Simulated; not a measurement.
Reactions of CH₃AlCl₂S (`C[S][Al]([Cl])[Cl]`).

Calculated with an electronic-structure code (gas phase, PBE0-D4/def2-TZVP geometries, no zero-point term in ΔE). CCSD(T)/CBS adds triple-zeta CCSD(T) − MP2 to the extrapolated MP2 energy (def2 sets, frozen cores). This one scheme is used for every species. Functionals use def2-TZVPP. For Mg, Se outer-core shells are correlated without core-valence functions, which leaves a few kJ/mol of doubt a bond. Scalar relativity is left out up to krypton. Each species was taken in one conformer, which may not be the lowest.

```json
{"reaction": "`C[S][Al]([Cl])[Cl]` + H₂S → `[SH][Al]([Cl])[Cl]` + CH₃SH", "CCSD(T)/CBS(def2) (kJ/mol)": "?"}
{"reaction": "`C[S][Al]([Cl])[Cl]` + `BSC(O)O` → `BSC(O)OC` + `[SH][Al]([Cl])[Cl]`", "CCSD(T)/CBS(def2) (kJ/mol)": "23"}
{"reaction": "`C[S][Al]([Cl])[Cl]` + `C[SeH]` → `C[Se][Al]([Cl])[Cl]` + CH₃SH", "CCSD(T)/CBS(def2) (kJ/mol)": "-11"}
{"reaction": "`C[S][Al]([Cl])[Cl]` + `[OH][Mg][OH]` → `C[O][Mg][OH]` + `[SH][Al]([Cl])[Cl]`", "CCSD(T)/CBS(def2) (kJ/mol)": "42"}
```

Problem. Fill in the missing values. (Estimate.)

Solution. The program gave: `C[S][Al]([Cl])[Cl]` + H₂S → `[SH][Al]([Cl])[Cl]` + CH₃SH: -4.0 kJ/mol.

Largest T1 diagnostic: 0.014, for `BSC(O)O`.

Wall-clock times of runs on species here: PBE0-D4/def2-TZVP vibrational analysis (8 runs), 2.9 s to 4.3 min each. They ran on 2 to 4 threads of various AMD EPYC, Arm Neoverse and Intel Xeon processors (where recorded). Some shared hosts; development build.
